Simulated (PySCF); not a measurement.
Al(Cl)3(OH2) (AlCl3H2O), SMILES O.[Cl][Al]([Cl])[Cl] (of its parts, which are bonded in the computed structure), neutral, multiplicity 1.

The structure is a stationary point at B3LYP-D3(BJ)/def2-SVP. The structure was generated by enumeration; whether it is a known compound was not checked.

Computed with TDA-LC-ωPBE/def2-SVPD (PySCF).

Vertical excitations.  State labels are in the subgroup Cs.

Computed UV-visible absorptions:
```
state  symmetry  energy (eV)  λ (nm)      f                                                                    main pairs
-----  --------  -----------  ------  -----  ----------------------------------------------------------------------------
S1           A"         7.94     156  0.000                                              HOMO→LUMO 66 %, HOMO→LUMO+1 12 %
S2           A'         8.26     150  0.050                                          HOMO−1→LUMO 60 %, HOMO−1→LUMO+1 12 %
S3           A"         8.28     150  0.047                                            HOMO−2→LUMO 61 %, HOMO−3→LUMO 12 %
S4           A'         8.55     145  0.104                                                              HOMO−4→LUMO 63 %
S5           A"         8.56     145  0.069         HOMO−3→LUMO 36 %, HOMO→LUMO+1 23 %, HOMO→LUMO+4 12 %, HOMO−2→LUMO 6 %
S6           A"         8.74     142  0.059          HOMO→LUMO+1 22 %, HOMO→LUMO 13 %, HOMO→LUMO+3 12 %, HOMO−3→LUMO 12 %
S7           A'         8.77     141  0.318                                                              HOMO−5→LUMO 64 %
S8           A'         9.19     135  0.048  HOMO−4→LUMO+1 23 %, HOMO−1→LUMO+1 21 %, HOMO−1→LUMO+4 9 %, HOMO−4→LUMO+4 8 %
S9           A"         9.21     135  0.022                      HOMO−2→LUMO+1 44 %, HOMO−2→LUMO+4 20 %, HOMO−2→LUMO 10 %
S10          A'         9.29     133  0.003   HOMO−4→LUMO+1 24 %, HOMO−4→LUMO+4 12 %, HOMO−4→LUMO 10 %, HOMO−5→LUMO+1 9 %
T1           A"         7.66     162      0                             HOMO→LUMO 53 %, HOMO→LUMO+1 17 %, HOMO→LUMO+4 9 %
T2           A'         7.90     157      0                      HOMO−1→LUMO 44 %, HOMO−1→LUMO+1 19 %, HOMO−1→LUMO+4 14 %
T3           A"         7.97     156      0                                          HOMO−2→LUMO 52 %, HOMO−2→LUMO+1 13 %
T4           A"         8.18     152      0                                          HOMO−3→LUMO 49 %, HOMO−3→LUMO+1 10 %
```
Triplets are in the Tamm–Dancoff approximation.
